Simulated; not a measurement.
Results of a calculation; reference values are marked as such.
All-electron atom: Hs II in [Rn] 5f14 6d3.5 7s2 7p1.5 (fractional occupations, a model configuration). Level of theory: scalar-relativistic Kohn-Sham, BLYP, spin-unpolarised, spherical densities, finite nucleus; Fermi nuclear charge, rms radius 5.97 fm (estimated from 0.836 A^(1/3) + 0.57 fm) (a radial shooting solver on a logarithmic mesh with Libxc functionals).

Unscreened Slater integrals over Kohn-Sham orbitals (cm^-1).

| integral | value |
|---|---|
| F0(7p,7p) | 56068 |
| F2(7p,7p) | 30667 |
| F0(7p,6d) | 67666 |
| F2(7p,6d) | 24681 |
| G1(7p,6d) | 12881 |
| G3(7p,6d) | 10020 |
| F0(7p,7s) | 63971 |
| G1(7p,7s) | 32971 |
| F0(7p,5f) | 72946 |
| F2(7p,5f) | 10285 |
| G2(7p,5f) | 2411.8 |
| G4(7p,5f) | 2181.8 |
| F0(6d,6d) | 106670 |
| F2(6d,6d) | 56781 |
| F4(6d,6d) | 37966 |
| F0(6d,7s) | 88555 |
| G2(6d,7s) | 31802 |
| F0(6d,5f) | 133490 |
| F2(6d,5f) | 39794 |
| F4(6d,5f) | 19896 |
| G1(6d,5f) | 14835 |
| G3(6d,5f) | 12881 |
| G5(6d,5f) | 10255 |
| F0(7s,7s) | 79224 |
| F0(7s,5f) | 100750 |
| G3(7s,5f) | 4748.3 |
| F0(5f,5f) | 248160 |
| F2(5f,5f) | 125810 |
| F4(5f,5f) | 83491 |
| F6(5f,5f) | 61874 |

Derived for the open shells (J is the average intra-shell exchange parameter used in DFT+U). 6d: Racah B = F2/49 - 5 F4/441 = 728.3 cm^-1, C = 35 F4/441 = 3013 cm^-1, C/B = 4.14, F4/F2 = 0.669, J = (F2 + F4)/14 = 6768 cm^-1. 7p: J = F2/5 = 6133 cm^-1.

Cost: the run behind this took 0.25 s (wall time) on one thread (processor not recorded).
